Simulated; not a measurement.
Species: Pm3+. Configuration: [Kr] 4d10 4f4.25 5s1.75 5p6 (fractional occupations, a model configuration). Calculated with a radial shooting solver on a logarithmic mesh with Libxc functionals: Dirac Kohn-Sham, PBE, spin-unpolarised, spherical densities, point nucleus; open shells fill j = l - 1/2 first.

Radial electron density D(r) = 4 pi r^2 rho(r):

```
   r/bohr * D(r) (the largest magnitude, 104, reaches the edge; | marks zero)
 0.001655 |   *
 0.002189 |     *
 0.002874 |         *
 0.003802 |             *
 0.005031 |                   *
 0.006657 |                          *
 0.008737 |                                 *
  0.01156 |                                        *
   0.0153 |                                           *
  0.02024 |                                          *
  0.02678 |                                      *
  0.03515 |                                      *
  0.04651 |                                             *
  0.06154 |                                                      *
  0.08142 |                                                      *
   0.1069 |                                             *
   0.1414 |                                         *
   0.1871 |                                                *
   0.2475 |                                          *
   0.3249 |                        *
   0.4299 |                   *
   0.5688 |                      *
   0.7527 |               *
   0.9879 |       *
    1.307 |    *
     1.73 |  *
    2.288 |*
    3.004 *
    3.974 *
    5.259 *
```

D(r) has 4 maxima, at r = 0.0162, 0.0716, 0.199, 0.555 bohr, and minima at 0.0314, 0.132, 0.400 bohr, inside which lie 2.03, 11.17, 29.15 electrons.

The calculation behind this took 0.21 s of wall time on one thread of Arm Neoverse N1. The host was shared with other jobs.
